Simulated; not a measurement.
Reaction (isomerisation): `CC[Se]BF` → `C[Se]B(C)F`

Calculated with an electronic-structure code (gas phase, PBE0-D4/def2-TZVP geometries, no zero-point term in ΔE). CBS: MP2 limit from def2 TZ/QZ plus the TZ coupled-cluster correction, frozen cores. DFT in def2-TZVPP. B3LYP here is the variant with VWN-RPA as its local correlation; programs differ in this. For Se outer-core shells are correlated without core-valence functions, which leaves a few kJ/mol of doubt a bond. Scalar relativity is left out up to krypton. Each species was taken in one conformer, which may not be the lowest.

| level | ΔE (kJ/mol) | difference from CCSD(T)/CBS |
| --- | --- | --- |
| PBE-D4 | -46.9 | -2.8 |
| r2SCAN-D4 | -49.6 | -5.5 |
| PBE0-D4 | -48.1 | -4.0 |
| B3LYP-D4 | -46.5 | -2.4 |
| ωB97X-V | -46.3 | -2.2 |
| ωB97M-V | -48.6 | -4.5 |
| B2PLYP | -45.8 | -1.7 |
| PBE | -47.1 | -3.0 |
| r2SCAN | -49.6 | -5.5 |
| PBE0 | -48.2 | -4.1 |
| B3LYP | -46.9 | -2.8 |
| HF/def2-TZVPP | -45.3 | -1.2 |
| MP2/def2-TZVPP | -44.1 | 0.0 |
| SCS-MP2/def2-TZVPP | -41.9 | 2.2 |
| CCSD/def2-TZVPP | -44.9 | -0.8 |
| CCSD(T)/def2-TZVPP | -44.3 | -0.2 |
| HF/def2-QZVPP | -45.3 | -1.2 |
| MP2/def2-QZVPP | -44.0 | 0.1 |
| SCS-MP2/def2-QZVPP | -42.1 | 2.0 |
| HF/CBS(def2) | -45.3 | -1.2 |
| MP2/CBS(def2) | -43.9 | 0.2 |
| CCSD/CBS(def2) | -44.8 | -0.7 |
| CCSD(T)/CBS | -44.1 | 0 |

Largest T1 diagnostic among the species: 0.012.

CCSD(T)/CBS has its own doubt, a few kJ/mol and more with outer-core shells, so smaller differences from it don't rank the levels.

Wall times of runs on species here (11 atoms): PBE-D4/def2-TZVPP single point (2 runs), 2.9 to 4.6 s each; r2SCAN-D4/def2-TZVPP single point (2 runs), 5.5 to 9.5 s each; MP2/def2-QZVPP single point (2 runs), 30 to 51 s each; CCSD(T)/def2-TZVPP single point (2 runs), 5.1 to 8.1 min each. They ran on 4 threads of Arm Neoverse V2 (where recorded). Some hosts were shared, so the times are rough. The program was a development build.
